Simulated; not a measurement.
Problem. Successive ionisation energies (eV) of one element, from differences of total energies of ions in their ground configurations, starting at charge 22: 620.67, 704.44, 736.10, 840.41, 893.69, 948.12, 1003.7, 1060.4, 1118.3, 1177.2, 1237.2, 1307.4, 1370.1, 1433.8, 1498.6, 1564.4, 1631.2, 1949.0, 2012.0, 2075.6, 2139.8, 2204.6. All-electron calculation, Dirac Kohn-Sham, PBE, spin-unpolarised, spherical densities, finite nucleus; open shells fill j = l - 1/2 first; Fermi nuclear charge, rms radius 5.5391 fm. Program: a radial shooting solver on a logarithmic mesh with Libxc functionals. Which element is it?

Solution. Astatine (Z = 85). The first species listed is At22+ in [Kr] 4d10 4f14 5s2 5p1, the last At43+ in [Kr] 4d6.

Time and hardware: 23 timed runs behind this took 0.09 to 0.12 s of wall time each (median 0.11 s), on one thread (processor not recorded).
